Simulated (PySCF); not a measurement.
di-tert-butyl telluride (C8H18Te), SMILES CC(C)(C)[Te]C(C)(C)C.

Geometry: B3LYP-D3(BJ)/def2-SVP. The def2 effective core potentials stand for the cores of Te; spin–orbit coupling is left out.

Vertical ionisation energy (IE) and electron affinity (EA) in eV. Rows of orbital energies are one-electron estimates. Where ΔSCF, EOM or ADC give a negative EA the extra electron is unbound and the value depends on the basis.

| level | IE | EA |
|---|---|---|
| −ε(HOMO), −ε(LUMO), M06-2X/def2-SVP (PySCF) | 6.56 | -0.67 |
| −ε(HOMO), −ε(LUMO), PBE/def2-SVP (PySCF) | ___ | ___ |

Question: Complete the blanks. (The exact figures need the calculation; the answer reports its results.)

Answer: 
- −ε(HOMO), −ε(LUMO), PBE/def2-SVP (PySCF), IE: 4.37
- −ε(HOMO), −ε(LUMO), PBE/def2-SVP (PySCF), EA: 0.91
